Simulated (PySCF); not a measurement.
The scaffold BH2-X carries different groups X. All species are isolated molecules in the gas phase. One relaxed conformer stands for each flexible species; it need not be the lowest. Strings in code marks are SMILES.

The brightest of the four lowest singlets (TDA) from two functionals at the same geometries (M06-2X/def2-TZVP), both in PySCF: PBE-D3(BJ)/def2-TZVP and B3LYP-D3(BJ)/def2-TZVP. B3LYP has the VWN-RPA correlation part, as in Gaussian. Excitations are Tamm–Dancoff values on a coarser integration grid. The basis has no diffuse functions, so Rydberg states are missing or too high.

| species | B3LYP-D3(BJ)/def2-TZVP (eV) |
|---|---|
| X = methylsulfinyl (`BS(C)=O`) | 5.50 |
| X = dimethylamino (`N(B)(C)C`) | 6.95 |
| X = methylthio (`BSC`) | 5.99 |
| X = germyl (`[BH2][GeH3]`) | 6.06 |

Q: What does PBE-D3(BJ)/def2-TZVP give for each?

A: 
- X = methylsulfinyl (`BS(C)=O`): 5.36
- X = dimethylamino (`N(B)(C)C`): 6.69
- X = methylthio (`BSC`): 5.84
- X = germyl (`[BH2][GeH3]`): 5.36
Over these rows, drawn at random from the members with no instability flagged (it was tested for open shells, ions and some series alone), PBE minus B3LYP-D3(BJ): mean -0.32 eV, from -0.71 eV to -0.13 eV.
